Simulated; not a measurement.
`C#CBCO` + H–F → `C#CBF` + CH₃OH at 400 K and 1 bar (ligand exchange at a B–C bond).

Computed with an electronic-structure code on PBE0-D4/def2-TZVP structures; ΔE is electronic, products minus reactants. CCSD(T)/CBS is the MP2 limit (def2-TZVPP, def2-QZVPP) plus CCSD(T) − MP2 in def2-TZVPP, frozen cores. This one scheme is used for every species. One conformer a species, not always the lowest.

| species | CCSD(T)/CBS energy (Eh) | H − E (kJ/mol) | S (J/(mol·K)) |
| --- | --- | --- | --- |
| `C#CBCO` | -217.05678 | 221.4 | 356.7 |
| H–F | -100.39570 | 36.5 | 182.2 |
| `C#CBF` | -201.88373 | 111.1 | 300.7 |
| CH₃OH | -115.61712 | 151.2 | 252.6 |

H − E and S are ideal-gas, rigid-rotor, harmonic terms from PBE0-D4/def2-TZVP, for one conformer and one mirror image of each species. 1 Eh = 2625.50 kJ/mol, R = 8.31446 J/(mol·K).

Q: By hand: ΔE, ΔH, ΔS and ΔG.

A: ΔE = (-201.88373) + (-115.61712) − (-217.05678) − (-100.39570) = -0.04837 Eh = -127.0 kJ/mol. Δ(H − E) = 111.1 + 151.2 − 221.4 − 36.5 = 4.4, so ΔH = -122.6 kJ/mol. ΔS = 300.7 + 252.6 − 356.7 − 182.2 = 14.4 J/(mol·K). ΔG = -122.6 − 400 × (14.4)/1000 = -128.4 kJ/mol.

Q: By hand: the equilibrium constant, and the temperature at which ΔG would vanish if ΔH and ΔS stayed fixed.

A: log₁₀ K = −ΔG/(RT ln 10) = 16.8. ΔH and −TΔS have one sign here, so there is no such temperature.

The number of gas molecules stays the same, so ΔS is small and ΔH decides. A doubt of 5 kJ/mol in ΔE shifts log₁₀ K by 0.7 here. Other conformers and mirror images would add mixing entropy, several J/(mol·K) or more a flexible species. These are equilibria of isolated gas molecules and say nothing of rates. Largest T1 diagnostic: 0.015 (customary marks: 0.02 for closed shells, 0.045 for open ones).

Wall-clock times of runs on species here (2 to 10 atoms): PBE0-D4/def2-TZVPP single point (4 runs), 0.15 to 3.7 s each; PBE0-D4/def2-TZVP relaxation (4 runs), 0.76 to 42 s each; CCSD(T)/def2-TZVPP single point (4 runs), 0.25 s to 2.5 min each; MP2/def2-QZVPP single point (2 runs), 6.5 to 29 s each; PBE0-D4/def2-TZVP vibrational analysis (4 runs), 1.2 s to 3 min each; CCSD(T)/def2-QZVPP single point (2 runs), 0.75 to 87 s each. They ran on 2 threads of Arm Neoverse V1 (where recorded). Some hosts were shared, so the times are rough. The program was a development build.
